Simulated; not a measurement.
Task: Charge is removed step by step from the 5p down level of Lu+, starting from [Kr] 4d10 4f14 5s2 5p(up 3, down 3) 6s2. All-electron calculation, scalar-relativistic Kohn-Sham, PBE, spin-polarised, spherical densities, point nucleus. Program: a radial shooting solver on a logarithmic mesh with Libxc functionals. At the starting occupation the eigenvalue is -40.415 eV. Estimate the energy to remove one whole electron from this level, the eigenvalue at the end, and how far E(n) bends from a straight line.

Result: Delta-SCF 46.751 eV; final eigenvalue -53.340 eV; the deviation from the straight line is -1.616 eV at 0.5 electron removed, the largest on the grid computed. Slater's transition state (half an electron removed) gives 46.755 eV. Integrating minus the eigenvalue over the occupation (Janak's theorem) gives 46.795 eV. In this scalar-relativistic scheme the density is built from large components alone, so the theorem holds only approximately. The mean slope of the eigenvalue, de/dn, is 12.9 eV per electron.

Time and hardware: 5 timed runs behind this needed 0.43 s of wall time each, on one thread (processor not recorded).
